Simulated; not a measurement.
**A basis-limit estimate, worked out**

An elementary step of C$_{4}$H$_{12}$Cl$_{2}$N$_{2}$Zr, closed shell (C₄H₁₂Cl₂N₂Zr ([CH3][N]([CH3])[Zr]([Cl])([Cl])[N]([CH3])[CH3]) → C₂H₅Cl₂NZr ([CH3][N]1[CH2][Zr]1([Cl])[Cl]) + C₂H₇N (CNC) (still joined by a long Zr–N bond); Zr–N, C–H broken or loosened, Zr–C, N–H formed or tightened). “Start” and “end” are the PBE0-D4/def2-TZVP structures reached by relaxing down either side of its saddle point, with the molecules still in contact.

Computed with an electronic-structure code (basis: def2-TZVPP and def2-QZVPP); correlated methods freeze the cores. Core potentials replace the inner electrons of the atoms past krypton.

Energies in eV:

| quantity | end | start |
| --- | --- | --- |
| Hartree–Fock, triple zeta (X = 3) | -33557.19566 | -33558.25127 |
| Hartree–Fock, quadruple zeta (X = 4) | -33558.32623 | -33559.39666 |
| MP2 correlation, X = 3 | -51.12295 | -50.87128 |
| MP2 correlation, X = 4 | -55.53755 | -55.27876 |
| CCSD(T) correlation, X = 3 | -55.41813 | -55.22815 |

**Question.** Work out the step energy at the basis limit: extrapolate Hartree–Fock as E(X) = E∞ + A exp(−7.88 √X) and the MP2 correlation as E(X) = E∞ + B X^−2.97 (the exponents that Neese and Valeev fitted for def2-TZVPP and QZVPP), then add CCSD(T) − MP2 in triple zeta.

**Answer.** Each step is linear, so take the differences first (end − start): Hartree–Fock 1.05561 (X = 3) and 1.07043 (X = 4); MP2 correlation -0.25167 and -0.25879; CCSD(T) correlation -0.18998.
Two points give E∞ = E(4) + w [E(4) − E(3)], with w = 1/(exp(7.88 (2 − √3)) − 1) = 0.1377 for Hartree–Fock and w = 1/((4/3)^2.97 − 1) = 0.7407 for the correlation.
Hartree–Fock: 1.07043 + 0.1377 × 0.01482 = 1.0725 eV.
MP2 correlation: -0.25879 + 0.7407 × (-0.00712) = -0.2641 eV.
CCSD(T) − MP2: -0.18998 − (-0.25167) = 0.0617 eV.
Sum: 1.0725 + (-0.2641) + 0.0617 = 0.8701 eV, or 20.06 kcal/mol. Plain CCSD(T) in triple zeta gives 0.8656 eV, so the larger basis shifts the result by 0.0045 eV.

T1 diagnostic: at most 0.016.

Labels in which every atom is bracketed show which atoms are joined, not bond orders.

For scale, one of the runs: CCSD(T)/def2-TZVPP, 494 basis functions (an equivalent command: `dft run in.yaml --threads 6 --backend cuda`). Time: 8.6 min of wall clock on 6 CPU threads and a share of one NVIDIA H100; the host was shared. Peak host memory: 2.6 GiB.
